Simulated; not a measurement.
**One elementary step**

Start structure (Si$_{2}$H$_{7}$OF, closed shell), relaxed at PBE0-D4/def2-TZVP:

```xyz
11
angstrom
Si -1.3503 1.1267 -1.3839
F -0.1616 0.2248 -1.9981
H -0.7746 2.4198 -0.9568
H -1.9432 0.3899 -0.2464
H -2.3460 1.3193 -2.4638
H 1.1965 -0.0529 -0.4773
O 1.2646 0.1385 0.4619
Si 1.0727 -1.1140 1.5134
H 1.2045 -0.5351 2.8705
H -0.2671 -1.7490 1.3688
H 2.1045 -2.1679 1.3117
```

The step: SiH₄O ([OH][SiH3]) + SiH₃F ([F][SiH3]) → Si₂H₆O ([SiH3][O][SiH3]) + HF; bonds formed: Si1–O7, F2–H6; bonds broken: Si1–F2, H6–O7. Computed with an electronic-structure code (basis: def2-TZVPP and def2-QZVPP); correlated methods freeze the cores. Extrapolation: Hartree–Fock as exp(−7.88 √X), correlation as X^−2.97. Energies below are by CCSD(T) at an estimated basis limit (MP2 extrapolated from triple and quadruple zeta, plus CCSD(T) − MP2 in triple zeta).

(1) What are the electronic barrier and the energy of the step, from the start structure to the end structure? (To be estimated.)

The T1 diagnostic stays at or below 0.012. The end structure is not quite a true minimum (one mode of 29i cm⁻¹).

## Answers

(1) By the calculation: Barrier 1.267 eV; step energy 0.127 eV (uphill); reverse barrier, their difference, 1.140 eV. Barrier and step energy count from the start structure, the reverse barrier from the end structure.

The saddle point: One imaginary mode of 592i cm⁻¹.
```json
{"pair": "Si1–O7", "start (Å)": "3.35", "saddle (Å)": "1.82", "end (Å)": "1.66"}
{"pair": "F2–H6", "start (Å)": "2.06", "saddle (Å)": "1.30", "end (Å)": "0.94"}
{"pair": "Si1–F2", "start (Å)": "1.61", "saddle (Å)": "1.92", "end (Å)": "3.59"}
{"pair": "H6–O7", "start (Å)": "0.96", "saddle (Å)": "1.08", "end (Å)": "1.72"}
```

Zero-point energy (harmonic, PBE0-D4): ZPE is 1.828 eV at the start and 1.783 eV at the saddle, so the barrier goes from 1.267 to 1.222 eV.

The step is the kind of ligand exchange by which a precursor binds to a hydroxyl group, or is hydrolysed, in atomic layer deposition of oxides.

Labels in which every atom is bracketed show which atoms are joined, not bond orders.

For scale, one of the runs: CCSD(T)/def2-TZVPP, 244 basis functions, launched by `dft run in.yaml --threads 4 --pin off --events-out ev --progress --plain --max-ram 9574MiB`. Hardware: 4 CPU threads of an Intel Xeon, shared host. Wall time 120 s; peak host memory 4.7 GiB.
